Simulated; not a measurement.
Fr4+, 83 electrons, occupied as [Hg] 6p3 (the NIST ground configuration). Calculated with a radial shooting solver on a logarithmic mesh with Libxc functionals: scalar-relativistic Kohn-Sham, exchange-only LDA, spin-polarised, spherical densities, point nucleus; open shells are filled with parallel spins first (spin-orbit coupling, left out, can overturn this in heavy ions).

Normalised radial functions P(r) = r R(r), r in bohr:

| r | 5d up |
|---|---|
| 0.001438 | 0.0000 |
| 0.001949 | 0.0001 |
| 0.002642 | 0.0002 |
| 0.003609 | 0.0005 |
| 0.004891 | 0.0012 |
| 0.006629 | 0.0027 |
| 0.008984 | 0.0058 |
| 0.01218 | 0.0126 |
| 0.0165 | 0.0266 |
| 0.02236 | 0.0539 |
| 0.03031 | 0.1033 |
| 0.04108 | 0.1835 |
| 0.05567 | 0.2920 |
| 0.07605 | 0.3974 |
| 0.1031 | 0.4093 |
| 0.1397 | 0.2254 |
| 0.1893 | -0.1660 |
| 0.2566 | -0.5454 |
| 0.3477 | -0.5379 |
| 0.4713 | 0.0062 |
| 0.6387 | 0.7455 |
| 0.8656 | 1.1282 |
| 1.173 | 0.9603 |
| 1.59 | 0.5299 |
| 2.172 | 0.1803 |
| 2.944 | 0.0358 |
| 3.99 | 0.0034 |
| 5.407 | 0.0001 |
| 7.328 | 0.0000 |

5d up: eigenvalue -96.277 eV, 2 radial nodes at r = 0.169, 0.470 bohr, <r> = 1.03 bohr, 90 % of the charge inside 1.52 bohr.

Time and hardware: the run behind this took 0.34 s of wall time on one thread (processor not recorded).
